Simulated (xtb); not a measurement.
C₃H₇, charge +1, singlet, from a rough starting geometry (a state made from the parent by changing its charge); xtb with GFN2-xTB.

Here is a job for xtb.
```
$ xtb mol.xyz --gfn 2 --chrg 1 --opt vtight --json

# file mol.xyz
10

C      1.28534754     0.21754936     0.19500511
C     -0.02460106    -0.30179636    -0.36855607
C     -1.30117063     0.03551826     0.04478541
H      2.06633069    -0.60850083     0.35735822
H      1.09834598     0.77197751     1.05747625
H      1.79192233     0.73501136    -0.61711196
H      0.12603644    -1.00519177    -1.17641933
H     -1.79638367    -0.88519311     0.27557853
H     -1.88494135     0.35753533    -0.69742996
H     -1.30109900     0.76301084     0.94741333
```

What the program printed (banner, timings and long lists left out):

```
   ID    Z sym.   atoms
    1    6 C      1-3
    2    1 H      4-10

           -------------------------------------------------
          |                Calculation Setup                |
           -------------------------------------------------

           -------------------------------------------------
          |                 G F N 2 - x T B                 |
           -------------------------------------------------

          ...................................................
          :                      SETUP                      :
          :.................................................:
          :  # basis functions                  19          :
          :  # atomic orbitals                  19          :
          :  # shells                           13          :
          :  # electrons                        18          :
          :  max. iterations                   250          :
          :  Hamiltonian                  GFN2-xTB          :
          :  restarted?                      false          :
          :  GBSA solvation                  false          :
          :  PC potential                    false          :
          :  electronic temp.          300.0000000     K    :
          :  accuracy                    1.0000000          :
          :  -> integral cutoff          0.2500000E+02      :
          :  -> integral neglect         0.1000000E-07      :
          :  -> SCF convergence          0.1000000E-05 Eh   :
          :  -> wf. convergence          0.1000000E-03 e    :
          :  Broyden damping             0.4000000          :
          :  net charge                          1          :
          :  unpaired electrons                  0          :
          ...................................................

 iter      E             dE          RMSdq      gap      omega  full diag
   1     -9.5905899 -0.959059E+01  0.449E+00    4.08       0.0  T
   2     -9.6306975 -0.401076E-01  0.218E+00    2.81       1.0  T
   3     -9.6410314 -0.103339E-01  0.175E+00    3.40       1.0  T
   4     -9.6499282 -0.889676E-02  0.194E-01    2.99       1.0  T
   5     -9.6501614 -0.233265E-03  0.727E-02    3.05       1.0  T
   6     -9.6501595  0.192388E-05  0.358E-02    3.04       1.0  T
   7     -9.6501701 -0.105571E-04  0.918E-03    3.05       3.4  T
   8     -9.6501703 -0.213242E-06  0.531E-03    3.05       6.0  T
   9     -9.6501705 -0.238754E-06  0.373E-04    3.05      84.7  T
  10     -9.6501705  0.118902E-09  0.137E-04    3.05     231.2  T

   *** convergence criteria satisfied after 10 iterations ***

         :::::::::::::::::::::::::::::::::::::::::::::::::::::
         ::                     SUMMARY                     ::
         :::::::::::::::::::::::::::::::::::::::::::::::::::::
         :: total energy              -9.466802041783 Eh    ::
         :: gradient norm              0.173774451917 Eh/a0 ::
         :: HOMO-LUMO gap              3.051113166041 eV    ::
         ::.................................................::
         :: SCC energy                -9.650169581691 Eh    ::
         :: -> isotropic ES            0.105920665347 Eh    ::
         :: -> anisotropic ES         -0.018129468629 Eh    ::
         :: -> anisotropic XC          0.011578509752 Eh    ::
         :: -> dispersion             -0.002538997429 Eh    ::
         :: repulsion energy           0.183367539908 Eh    ::
         :: add. restraining           0.000000000000 Eh    ::
         :: total charge               1.000000000000 e     ::
         :::::::::::::::::::::::::::::::::::::::::::::::::::::

      -----------------------------------------------------------
     |                   =====================                   |
     |                        A N C O P T                        |
     |                   =====================                   |
     |               Approximate Normal Coordinate               |
     |                Rational Function Optimizer                |
      -----------------------------------------------------------
      -----------------------------------------------------------
     |                   =====================                   |
     |                        A N C O P T                        |
     |                   =====================                   |
     |               Approximate Normal Coordinate               |
     |                Rational Function Optimizer                |
      -----------------------------------------------------------

          ...................................................
          :                      SETUP                      :
          :.................................................:
          :   optimization level         verytight          :
          :   max. optcycles                   200          :
          :   ANC micro-cycles                  20          :
          :   degrees of freedom                24          :
          :.................................................:
          :   RF solver                   davidson          :
          :   write xtbopt.log                true          :
          :   linear?                        false          :
          :   energy convergence         0.1000000E-06 Eh   :
          :   grad. convergence          0.2000000E-03 Eh/α :
          :   maxmium RF displ.          1.0000000          :
          :   Hlow (freq-cutoff)         0.1000000E-01      :
          :   Hmax (freq-cutoff)         5.0000000          :
          :   S6 in model hess.         20.0000000          :
          ...................................................

generating ANC from exact Hessian ...
Using Lindh-Hessian (1995)
 Shifting diagonal of input Hessian by    1.8676876507261585E-003
 Lowest  eigenvalues of input Hessian
    0.000000    0.000000    0.000000    0.000000    0.000000    0.000000
    0.010000    0.015694    0.022461    0.037752    0.052490    0.072690
[...]
 * total energy  :    -9.4875793 Eh     change       -0.4437918E-04 Eh
 * total energy  :    -9.4875972 Eh     change       -0.1789109E-04 Eh
 * total energy  :    -9.4876058 Eh     change       -0.8563047E-05 Eh
 * total energy  :    -9.4876102 Eh     change       -0.4395742E-05 Eh
 * total energy  :    -9.4876138 Eh     change       -0.3647885E-05 Eh
 * total energy  :    -9.4876170 Eh     change       -0.3129994E-05 Eh
 * total energy  :    -9.4876187 Eh     change       -0.1725896E-05 Eh
 * total energy  :    -9.4876198 Eh     change       -0.1071724E-05 Eh
 * total energy  :    -9.4876207 Eh     change       -0.9726203E-06 Eh
 * total energy  :    -9.4876219 Eh     change       -0.1139911E-05 Eh
 * total energy  :    -9.4876229 Eh     change       -0.1037642E-05 Eh
 * total energy  :    -9.4876234 Eh     change       -0.5090115E-06 Eh
 * total energy  :    -9.4876235 Eh     change       -0.7480987E-07 Eh
   *** GEOMETRY OPTIMIZATION CONVERGED AFTER 17 ITERATIONS ***
[...]

 iter      E             dE          RMSdq      gap      omega  full diag
   1     -9.6554506 -0.965545E+01  0.299E-05    3.19       0.0  T
   2     -9.6554506 -0.162359E-11  0.181E-05    3.19    1743.7  T
   3     -9.6554506 -0.683897E-12  0.111E-05    3.19    2856.3  T

   *** convergence criteria satisfied after 3 iterations ***

         :::::::::::::::::::::::::::::::::::::::::::::::::::::
         ::                     SUMMARY                     ::
         :::::::::::::::::::::::::::::::::::::::::::::::::::::
         :: total energy              -9.487623505798 Eh    ::
         :: gradient norm              0.000047986905 Eh/a0 ::
         :: HOMO-LUMO gap              3.192395628300 eV    ::
         ::.................................................::
         :: SCC energy                -9.655449585025 Eh    ::
         :: -> isotropic ES            0.105815483280 Eh    ::
         :: -> anisotropic ES         -0.018133188782 Eh    ::
         :: -> anisotropic XC          0.011594840861 Eh    ::
         :: -> dispersion             -0.002547927559 Eh    ::
         :: repulsion energy           0.167826079227 Eh    ::
         :: add. restraining           0.000000000000 Eh    ::
         :: total charge               1.000000000000 e     ::
         :::::::::::::::::::::::::::::::::::::::::::::::::::::

           -------------------------------------------------
          |                Property Printout                |
           -------------------------------------------------

    * Orbital Energies and Occupations

         #    Occupation            Energy/Eh            Energy/eV
      -------------------------------------------------------------
         1        2.0000           -0.8754550             -23.8223
         2        2.0000           -0.8363738             -22.7589
         3        2.0000           -0.7838531             -21.3297
         4        2.0000           -0.7509526             -20.4345
         5        2.0000           -0.7314570             -19.9040
         6        2.0000           -0.7172437             -19.5172
         7        2.0000           -0.6841153             -18.6157
         8        2.0000           -0.6773039             -18.4304
         9        2.0000           -0.6655587             -18.1108 (HOMO)
        10                         -0.5482403             -14.9184 (LUMO)
        11                         -0.0955317              -2.5996
        12                         -0.0650977              -1.7714
        13                         -0.0467098              -1.2710
        14                         -0.0270173              -0.7352
        15                         -0.0248879              -0.6772
        16                         -0.0231171              -0.6290
        17                         -0.0092031              -0.2504
        18                          0.1457329               3.9656
        19                          0.1884456               5.1279
      -------------------------------------------------------------
                  HL-Gap            0.1173184 Eh            3.1924 eV
             Fermi-level           -0.6068995 Eh          -16.5146 eV

     #   Z          covCN         q      C6AA      α(0)
     1   6 C        3.753    -0.140    23.264     6.878
     2   6 C        2.884     0.100    25.793     8.326
     3   6 C        3.753    -0.140    23.264     6.878
     4   1 H        0.923     0.195     1.126     1.660
     5   1 H        0.925     0.132     1.520     1.928
     6   1 H        0.923     0.195     1.125     1.659
     7   1 H        0.925     0.138     1.475     1.899
     8   1 H        0.923     0.195     1.125     1.659
     9   1 H        0.923     0.195     1.126     1.659
    10   1 H        0.925     0.132     1.520     1.928

 Mol. C6AA /au·bohr⁶  :        511.400008
 Mol. C8AA /au·bohr⁸  :      11358.700508
 Mol. α(0) /au        :         34.473549

Wiberg/Mayer (AO) data.
largest (>0.10) Wiberg bond orders for each atom

 ---------------------------------------------------------------------------
     #   Z sym  total        # sym  WBO       # sym  WBO       # sym  WBO
 ---------------------------------------------------------------------------
     1   6 C    3.977 --     2 C    1.290     5 H    0.964     4 H    0.832
                             6 H    0.831
     2   6 C    3.822 --     3 C    1.290     1 C    1.290     7 H    0.949
     3   6 C    3.977 --     2 C    1.290    10 H    0.964     9 H    0.832
                             8 H    0.831
     4   1 H    0.962 --     1 C    0.832
     5   1 H    0.983 --     1 C    0.964
     6   1 H    0.962 --     1 C    0.831
     7   1 H    0.981 --     2 C    0.949
     8   1 H    0.962 --     3 C    0.831
     9   1 H    0.962 --     3 C    0.832
    10   1 H    0.983 --     3 C    0.964
 ---------------------------------------------------------------------------

Topologies differ in total number of bonds
Writing topology from bond orders to xtbtopo.mol

molecular dipole:
                 x           y           z       tot (Debye)
 q only:        0.029      -0.143      -0.198
   full:        0.038      -0.215      -0.290       0.923
molecular quadrupole (traceless):
                xx          xy          yy          xz          yz          zz
 q only:        7.039       0.835      -3.650       0.236       0.666      -3.389
  q+dip:        6.838       0.806      -3.677       0.180       1.178      -3.161
   full:        6.524       0.776      -3.334       0.233       0.408      -3.190

optimized geometry written to: xtbopt.xyz

           -------------------------------------------------
          | TOTAL ENERGY               -9.487623505798 Eh   |
          | GRADIENT NORM               0.000047986905 Eh/α |
          | HOMO-LUMO GAP               3.192395628300 eV   |
           -------------------------------------------------

normal termination of xtb
```
